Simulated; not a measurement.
Reaction (formal exchange of groups at a C–B bond): `NCBBr` + `c1ccccc1` → `NCc1ccccc1` + `BBr`

Program: an electronic-structure code. Geometries: PBE0-D4/def2-TZVP. ΔE: electronic, gas phase. CCSD(T)/CBS is the MP2 limit (def2-TZVPP, def2-QZVPP) plus CCSD(T) − MP2 in def2-TZVPP, frozen cores. Functionals use def2-TZVPP. For Br outer-core shells are correlated without core-valence functions, which leaves a few kJ/mol of doubt a bond. Scalar relativity is left out up to krypton. Each species was taken in one conformer, which may not be the lowest.

`NCBBr`:

Cartesian coordinates in Å:
```
N -0.877 -0.754 0.700
C -0.377 0.021 -0.410
B 0.882 0.891 -0.190
Br 1.971 0.713 1.369
H -0.123 -1.152 1.244
H -1.483 -1.504 0.397
H -0.087 -0.574 -1.305
H -1.161 0.689 -0.794
H 1.255 1.669 -1.011
```

`c1ccccc1`:

```xyz
12

C    -0.755   -1.156    0.141
C    -1.316    0.079    0.433
C    -0.561    1.235    0.292
C     0.755    1.156   -0.141
C     1.316   -0.079   -0.433
C     0.561   -1.235   -0.292
H    -1.344   -2.059    0.251
H    -2.344    0.141    0.772
H    -1.000    2.200    0.521
H     1.344    2.059   -0.251
H     2.344   -0.141   -0.772
H     0.999   -2.200   -0.521
```

`NCc1ccccc1`:

Z-matrix (Å, degrees):
```
C
C 1 1.506
N 1 1.459 2 114.9
H 1 1.094 2 109.7 3 121.6
H 1 1.094 2 109.6 3 -121.6
C 2 1.392 1 120.7 3 -87.9
C 2 1.392 1 120.8 3 89.3
H 3 1.014 1 109.7 2 -58.0
H 3 1.014 1 109.7 2 58.2
C 6 1.386 2 120.9 1 176.7
H 6 1.086 2 119.3 1 -3.6
C 7 1.387 2 120.9 1 -176.7
H 7 1.086 2 119.3 1 3.6
C 10 1.387 6 120.1 2 0.2
H 10 1.084 6 119.9 2 179.8
H 12 1.084 7 119.9 2 -179.8
H 14 1.084 10 120.2 6 179.8
```

`BBr`:

```xyz
4

B    -0.020   -0.068    0.182
Br    0.173    0.591   -1.580
H    -0.013   -1.246    0.337
H    -0.140    0.723    1.060
```

| species | B2PLYP energy (Eh) |
| --- | --- |
| `NCBBr` | -2694.44696 |
| `c1ccccc1` | -232.12231 |
| `NCc1ccccc1` | -326.74316 |
| `BBr` | -2599.81222 |

(1) Work out ΔE.

Largest T1 diagnostic among the species: 0.010.

## Answers

(1) ΔE = (-326.74316) + (-2599.81222) − (-2694.44696) − (-232.12231) = 0.01389 Eh = +36.5 kJ/mol. CCSD(T)/CBS gives +34.9 kJ/mol.

In def2-TZVPP, CCSD(T) changes the Hartree–Fock value by −3.8 kJ/mol (the triples alone add −1.7 kJ/mol) and MP2 changes it by −5.4 kJ/mol. The D4 term adds −3.9 kJ/mol with B3LYP and −2.8 kJ/mol with PBE0; it sums over pairs of atoms, weighted by their polarisabilities, and B3LYP, whose exchange is more repulsive, gets the larger term.

B3LYP here is the variant with VWN-RPA as its local correlation; programs differ in this.

Wall-clock times of runs on species here (4 to 17 atoms): PBE0-D4/def2-TZVPP single point (4 runs), 1.4 to 4.2 s each on 2 to 4 threads, plus one NVIDIA H100 GPU for one of the runs; MP2/def2-QZVPP single point (3 runs), 9 to 39 s each on 2 to 4 threads, plus one NVIDIA H100 GPU for one of the runs; PBE0-D4/def2-TZVP vibrational analysis, 18 s on 2 threads; PBE0-D4/def2-TZVP relaxation (4 runs), 7 to 36 s each on 2 to 4 threads, plus one NVIDIA H100 GPU for one of the runs; CCSD(T)/def2-QZVPP single point, 42 s on 2 threads; CCSD(T)/def2-TZVPP single point (4 runs), 4.1 s to 3.4 min each on 2 to 4 threads, plus one NVIDIA H100 GPU for one of the runs. They ran on AMD EPYC 7R13 or Arm Neoverse V1 (where recorded). Some hosts and some GPUs were shared with other jobs. The program was a development build.
